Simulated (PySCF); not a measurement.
Calculation: B3LYP-D3(BJ)/def2-TZVP // PBE-D3(BJ)/def2-SVP (PySCF). All species are isolated molecules in the gas phase. One relaxed conformer stands for a flexible species; it need not be the lowest. B3LYP has the VWN-RPA correlation part, as in Gaussian. 

Reference species: [Zr(CH3)2(H)2] (neutral, multiplicity 1).

```
Property         Result
-------------  --------
HOMO–LUMO gap   5.77 eV
LUMO           -1.87 eV
```

Changed species: [Zr(CH3)4] (0 of 4 CH3 replaced by H; the reference has 2 of 4 CH3 replaced by H).

Task: Give the shifts of the HOMO–LUMO gap and LUMO.

Result: the HOMO–LUMO gap increases by 0.40 eV, to 6.17 eV; the LUMO rises by 0.85 eV, to -1.02 eV.
